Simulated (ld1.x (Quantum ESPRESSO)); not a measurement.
**Which change was made? (Pa, RRKJ)**

* Element: Pa (Z = 91)
* Generator: ld1.x (Quantum ESPRESSO) 7.5
* Type: norm-conserving RRKJ (Kleinman–Bylander form)
* Functional: PBE
* Relativity: scalar-relativistic
* Frozen core: [Rn]
* Valence charge: 5
* Reference configuration: 5f2 6d1 7s2 7p0
* Partial waves: 7p (bound, empty): rc 4.00 bohr; 6d (bound): rc 3.95 bohr; 5f (bound): rc 1.95 bohr; 7s (bound): rc 2.80 bohr
* Local potential: the s channel
* Core correction: Bessel-smoothed model core, default radius (core density twice the valence density)

Cutoffs, loose and tight: the cutoffs (Ry, on a coarse ladder) from which the occupation-weighted sum of valence levels, in a spherical-Bessel basis at the reference potential, stays within 10 and 1 mRy of its value at 400 Ry. They do not see the model core or the augmentation charge, which bear on the density cutoff. Test errors are all-electron minus pseudo excitation energies from the reference, over the configurations 5f2 6d1 7s1 7p0; 5f2 6d1 7s0 7p0; 5f2 6d0 7s0 7p0; 5f2 6d0 7s2 7p1; 5f2 6d2 7s1 7p0; 5f2 6d1 7s0 7p1; 5f2 6d1 7s0 7p2; variants that change the core or the reference have their own tests.

The base gives: outcome: generated; cutoff, loose: 50 Ry; cutoff, tight: 60 Ry; bound ghosts: none; largest test error (meV): -315.

(1) After one change the result is: outcome: generated; cutoff, loose: 70 Ry; cutoff, tight: 80 Ry; bound ghosts: none; largest test error (meV): -315. Which change was it?
A. wave 5f (bound): rc 1.95 bohr becomes 5f (bound): rc 2.60 bohr
B. wave 5f (bound): rc 1.95 bohr becomes 5f (bound): rc 1.68 bohr
C. wave 5f (bound): rc 1.95 bohr becomes 5f (bound): rc 2.90 bohr

Answers

(1) B. The others give: wave 5f (bound): rc 1.95 bohr becomes 5f (bound): rc 2.90 bohr → outcome: generated; cutoff, loose: 25 Ry; cutoff, tight: 35 Ry; bound ghosts: none; largest test error (meV): -334 | wave 5f (bound): rc 1.95 bohr becomes 5f (bound): rc 2.60 bohr → outcome: generated; cutoff, loose: 30 Ry; cutoff, tight: 45 Ry; bound ghosts: none; largest test error (meV): -322.

Time and hardware: 4 timed runs behind this took 3.4 to 3.8 s of wall time each, on one thread (processor not recorded).
